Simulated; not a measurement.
Reactions of BClH$_{7}$NSi$_{2}$, SMILES `BN([SiH3])[SiH2]Cl`.

Calculated with an electronic-structure code (gas phase, PBE0-D4/def2-TZVP geometries, no zero-point term in ΔE). CCSD(T)/CBS adds triple-zeta CCSD(T) − MP2 to the extrapolated MP2 energy (def2 sets, frozen cores). def2 core potentials past Kr. For Cd, Ge outer-core shells are correlated without core-valence functions, which leaves a few kJ/mol of doubt a bond. Scalar relativity is left out up to krypton. One conformer a species, not always the lowest.

(1) Order these by ΔE at CCSD(T)/CBS, lowest first. (Best estimate.)
A. `BN([SiH3])[SiH2]Cl` + `COC=O` → `O=COC[SiH2]Cl` + `BN[SiH3]`
B. `BN([SiH3])[SiH2]Cl` + `CC(C)N` → `BNC(C)C` + `[SiH3]N[SiH2]Cl`
C. `BN([SiH3])[SiH2]Cl` + `[SH][GeH2][Cl]` → `Cl[SiH2][S][GeH2][Cl]` + `BN[SiH3]`
D. `BN([SiH3])[SiH2]Cl` + `[OH][Cd][OH]` → `[OH][Cd][O][SiH3]` + `BN[SiH2]Cl`

Largest T1 diagnostic: 0.017, for `[OH][Cd][OH]`.

Results:

(1) D (-0.67 eV), B (-0.36 eV), C (-0.15 eV), A (+0.73 eV).

Wall-clock times of runs on species here: PBE0-D4/def2-TZVP vibrational analysis (11 runs), 11 s to 4.7 min each. They ran on 2 to 4 threads of various AMD EPYC and Arm Neoverse processors (where recorded). Some shared hosts; development build.
